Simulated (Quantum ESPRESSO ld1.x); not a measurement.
Po52+, 32 electrons, occupied as [Ar] 3d10 4s2 4p2 (the NIST ground configuration).

Calculated with ld1.x of Quantum ESPRESSO 7.5: Dirac Kohn-Sham, BLYP, spin-unpolarised, spherical densities, point nucleus; open shells are shared between the two j in proportion to 2j + 1.

Energy parts (hartree):
part                     energy
total                 -20193.18
kinetic                24058.13
electron-nucleus      -47612.65
Hartree                 3657.56
exchange-correlation    -296.22

Orbitals (lengths in bohr, moments of r in powers of bohr; <r^-3> diverges for s and p1/2; r(max) is where P^2 peaks):
| orbital | occ. | eigenvalue (hartree) | <r> | r(max) | <r^-3> | <r^4> |
|---|---|---|---|---|---|---|
| 1s1/2 | 2 | -3528.21 | 0.01553 | 0.0094 | - | 3.129e-07 |
| 2s1/2 | 2 | -721.602 | 0.06453 | 0.055 | - | 0.00004402 |
| 2p1/2 | 2 | -698.028 | 0.05281 | 0.041 | - | 0.00002579 |
| 2p3/2 | 4 | -607.379 | 0.06194 | 0.048 | 25590 | 0.00004270 |
| 3s1/2 | 2 | -249.254 | 0.1653 | 0.155 | - | 0.001472 |
| 3p1/2 | 2 | -238.908 | 0.1557 | 0.144 | - | 0.001258 |
| 3p3/2 | 4 | -217.702 | 0.1712 | 0.159 | 6388 | 0.001781 |
| 3d3/2 | 4 | -201.362 | 0.1480 | 0.123 | 1128 | 0.001124 |
| 3d5/2 | 6 | -196.815 | 0.1527 | 0.127 | 912.3 | 0.001245 |
| 4s1/2 | 2 | -121.178 | 0.3284 | 0.327 | - | 0.02047 |
| 4p1/2 | 0.666667 | -116.667 | 0.3233 | 0.322 | - | 0.01987 |
| 4p3/2 | 1.33333 | -109.443 | 0.3453 | 0.343 | 2248 | 0.02558 |

The highest occupied level is 4p3/2 at -2978.1 eV. Summed over all electrons, <r^2> = 1.059 bohr^2, which gives a Langevin (diamagnetic) susceptibility term of -0.838 x 10^-6 cm^3/mol. For comparison, the ionisation energy in NIST's Atomic Spectra Database is 3194 eV (theoretical). In exact Kohn-Sham theory the highest level is minus the ionisation energy; the functional's error, spin-orbit coupling or QED terms that a run lacks, the filling of open shells and the uncertainty of a tabulated value can all part the two.

Beside tabulated values, note that spin-unpolarised runs miss the spin-polarisation part of the exchange energy of open shells.

Timing: the calculation behind this needed 1.4 s (wall time) on one thread (processor not recorded).
